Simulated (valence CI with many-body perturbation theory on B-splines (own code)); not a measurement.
# Mt LX: one-electron terms

Method: relativistic CI+MBPT: four valence electrons over a frozen Dirac-Fock core [Kr] 4d10, radial functions for each j: 8 s, 8 p, 9 d, 9 f, 6 g, 3 h, 2 i, with the one-electron correlation potential Σ1 (screened to all orders), the two-electron term Σ2, the three-electron term Σ3, Breit, model QED; selected single and double excitations, second order for the rest, scaled by the run's own slope (own B-spline code, finite nucleus).

The last digits are not significant, and no measured levels were compared; by estimate large intervals hold to a few tenths of a per cent, small ones and those within an open d or f shell to about a per cent. Only levels of the ground parity were solved; by the run's estimate the other parity begins above the list, which can be wrong where configurations are misplaced. The start configuration was taken from a lighter ion of the sequence.

These are the spectroscopic orbitals of the CI (the correlating ones are not listed), shaped by the core and the other valence electrons. h is the expectation value of the core's Dirac-Fock operator, without the valence repulsion; Σ1 is computed up to l = 3 at one energy for each symmetry, that of its lowest orbital but kept below the first core excitation, so for empty shells it is not the orbital's own correlation shift; Breit and QED include the response of the core.

```csv
Orbital,h (hartree),Σ1 (cm⁻¹),Breit (cm⁻¹),QED (cm⁻¹),⟨r⟩ (bohr)
5s1/2,-118.7,-23183,28134,19885,0.4101
6s1/2,-76.267,-8114,13852,10047,0.6394
7s1/2,-53.238,-4091,7898,5883,0.9160
5p1/2,-114.71,-23236,42304,4040,0.4114
6p1/2,-74.148,-8474,21819,2129,0.6426
7p1/2,-51.97,-4302,12302,1253,0.9241
5p3/2,-103.43,-15557,18004,4213,0.4595
6p3/2,-68.257,-6598,9743,2314,0.6999
7p3/2,-48.489,-3536,6841,1392,0.9920
5d3/2,-97.525,-17248,15943,-683,0.4576
6d3/2,-65.039,-7364,8882,-353,0.7051
7d3/2,-46.544,-3973,5388,-206,1.004
5d5/2,-95.448,-15816,10691,110,0.4688
6d5/2,-63.919,-6825,5890,84.2,0.7184
7d5/2,-45.868,-3693,3654,58.7,1.020
4f5/2,-146.64,-33841,14742,-2967,0.2320
5f5/2,-88.783,-17769,6737,-1021,0.4525
4f7/2,-145.12,-31988,6061,-1875,0.2359
5f7/2,-88.143,-16921,3090,-597,0.4567
5g7/2,-82.312,,505,-459,0.4238
5g9/2,-82.096,,-910,-281,0.4259
```

Among the shells of the start configuration 4f4, Σ1 is largest in size for 4f5/2, where it is 0.11 % of h.

Lowest root of each symmetry, sizes in configuration state functions:

```
 J  Parity  Roots  Reference  Variational  Second order  Change by selected CI (cm⁻¹)  Change by second order (cm⁻¹)
 0    even      4         14         9534         19562                        -12717                             -2
 1    even      5         30        22576         10593                         -7922                             -4
 2    even     11         52        24522         26487                         -9620                            -25
 3    even      9         54        23144         38712                         -8250                            -74
 4    even     12         59        23661         42955                         -7879                            -58
 5    even      9         48        22985         41311                         -6576                            -59
 6    even      9         39        23565         34066                         -7101                            -78
 7    even      6         25        23222         24184                         -6914                            -52
 8    even      6         18        24003         12601                         -6943                            -14
 9    even      2          7        17781          8252                         -6616                             -7
10    even      2          3        13249          4157                         -7019                             -4
```

Timing: the run behind this took 3.4 min of wall time on one thread of Intel Xeon at 2.3 GHz. The host was shared with other jobs, which can slow a run.
